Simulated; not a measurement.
Results of a calculation; reference values are marked as such.
Species: Ho. Configuration: [Xe] 4f10 6s2 6p1 (not the ground configuration).

Code: a radial shooting solver on a logarithmic mesh with Libxc functionals. Model: scalar-relativistic Kohn-Sham, BLYP, spin-unpolarised, spherical densities, finite nucleus; Fermi nuclear charge, rms radius 5.2022 fm.

Energy parts (eV):
| part | energy |
|---|---|
| total | -343293.25 |
| kinetic | 371215.50 |
| electron-nucleus | -840591.74 |
| Hartree | 133445.65 |
| exchange-correlation | -7362.66 |

Orbitals (lengths in bohr, moments of r in powers of bohr; r(90%) holds 90 % of the orbital's charge):
orbital,occ.,eigenvalue (eV),r(90%),<r>,<r^2>,<1/r>
1s,2,-55503.48,0.0376,0.02074,0.0005882,76.04
2s,2,-9292.817,0.136,0.08810,0.009170,17.69
2p,6,-8235.086,0.127,0.07806,0.007440,16.38
3s,2,-2083.829,0.337,0.2299,0.06039,6.515
3p,6,-1760.538,0.342,0.2289,0.06072,6.097
3d,10,-1349.928,0.323,0.2079,0.05073,5.782
4s,2,-419.7591,0.744,0.5184,0.3033,2.753
4p,6,-313.2223,0.799,0.5493,0.3433,2.522
4d,10,-169.2380,0.893,0.5946,0.4103,2.228
4f,10,-12.3305,1.36,0.7928,0.8272,1.659
5s,2,-57.4228,1.81,1.255,1.773,1.057
5p,6,-32.0085,2.16,1.475,2.471,0.8862
6s,2,-5.5472,5.29,3.593,14.65,0.3516
6p,1,-1.9962,7.60,5.031,29.20,0.2501

The highest occupied level is 6p at -1.996 eV. Summed over all electrons, <r^2> = 92.98 bohr^2, which gives a Langevin (diamagnetic) susceptibility term of -73.6 x 10^-6 cm^3/mol. The electron density at the nucleus is 8.478e+05 e/bohr^3 (large components only). The density falls to 0.001 e/bohr^3 at r = 5.41 bohr.

Time and hardware: the calculation behind this took 0.12 s on one thread (processor not recorded).
